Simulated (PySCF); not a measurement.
## J couplings in `[SiH2](NC=O)[Te][SiH3]`, CH7NOSi2Te

Cartesian coordinates in Å; atom numbers follow the order of the lines, from 1:
```xyz
13

O    -0.262    1.242   -0.957
C    -1.359    1.286   -0.441
N    -1.888    0.250    0.256
Si   -0.928   -1.235    0.459
Te    1.155   -0.943    1.781
Si    2.416    0.063   -0.157
H    -2.011    2.188   -0.509
H    -2.781    0.397    0.714
H    -1.831   -2.136    1.229
H    -0.624   -1.788   -0.887
H     2.332    1.547   -0.166
H     1.952   -0.553   -1.429
H     3.834   -0.337    0.098
```

Method: indirect couplings at PBE0/pcJ-1 (dyall-v2z on Te, pcJ-1 with s functions decontracted on Si), isolated molecule, finite nuclei, PBE0-D3(BJ)/def2-SVP geometry; PySCF integrals, density fitting.

Non-relativistic values:
```tsv
coupling	atoms	J (Hz)
1J(125Te,29Si)	Te5 – Si4	-378.4
1J(125Te,29Si)	Te5 – Si6	-256.2
2J(125Te,15N)	Te5 – N3	2.6
2J(125Te,1H)	Te5 – H9/H10	-42.3
2J(125Te,1H)	Te5 – H11/H12/H13	-32.6
3J(125Te,13C)	Te5 – C2	1.9
3J(125Te,1H)	Te5 – H8	1.6
4J(125Te,17O)	Te5 – O1	-6.2
```

Problem. What do two-component X2C with spin–orbit coupling give?

Solution. 
```
      coupling              atoms  with spin–orbit (Hz)
1J(125Te,29Si)          Te5 – Si4                -546.8
1J(125Te,29Si)          Te5 – Si6                -372.3
 2J(125Te,15N)           Te5 – N3                  -0.1
  2J(125Te,1H)       Te5 – H9/H10                 -40.3
  2J(125Te,1H)  Te5 – H11/H12/H13                 -32.6
 3J(125Te,13C)           Te5 – C2                   2.3
  3J(125Te,1H)           Te5 – H8                   2.5
 4J(125Te,17O)           Te5 – O1                  -8.0
```

The largest listed coupling, 1J(125Te,29Si), ends at 1.45 times its non-relativistic value. Couplings to Si carry a basis uncertainty of about 7 % in this double-zeta set. Equivalent partners are averaged, as under fast rotation. In the static structure 2J(125Te,1H) spreads over -104.7, 24.0 Hz. In the static structure 2J(125Te,1H) spreads over -8.5, 15.9, -105.4 Hz.

Of two timed runs behind this (inputs of 13 atoms), the shorter took 4.3 min of wall time and the longer 6.1 min, on one thread of Arm Neoverse V1. The hosts were shared with other jobs.
